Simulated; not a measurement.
Species: Cm II. Configuration: [Rn] 5f7 7s2 (the NIST ground configuration). Calculated with a radial shooting solver on a logarithmic mesh with Libxc functionals: non-relativistic Kohn-Sham, LDA (Slater exchange, Perdew-Wang correlation), spin-unpolarised, spherical densities, point nucleus; relativity is left out, which matters for an element this heavy.

Normalised radial functions P(r) = r R(r), r in bohr:

```
   r/bohr * 5s, o 5f (the largest magnitude, 1.46, reaches the edge; | marks zero, & curves that meet)
 0.003051                             o  *
 0.004202                             o   *
 0.005786                             o    *
 0.007968                             o    *
  0.01097                             o   *
  0.01511                             o  *
  0.02081                             &
  0.02866                        *    o
  0.03947                     *       o
  0.05435                      *      |o
  0.07485                             * o
   0.1023                             |   o    *
   0.1408                             |      o  *
   0.1939                          *  |         o
   0.2671             *               |        o
   0.3678                      *      | o
   0.5065                    o        |                *
   0.6975            o                |                          *
   0.9605          o                  |                *
    1.323               o             |    *
    1.822                     o       |*
    2.509                         o   *
    3.455                            o*
    4.758                             &
    6.552                             &
    9.023                             &
    12.43                             &
```

5s: eigenvalue -286.48 eV, 4 radial nodes at r = 0.0200, 0.0738, 0.182, 0.403 bohr, <r> = 0.705 bohr, 90 % of the charge inside 0.992 bohr. 5f: eigenvalue -23.332 eV, 1 radial node at r = 0.393 bohr, <r> = 1.11 bohr, 90 % of the charge inside 1.75 bohr.

Cost: the calculation behind this took 0.14 s of wall time on one thread (processor not recorded).
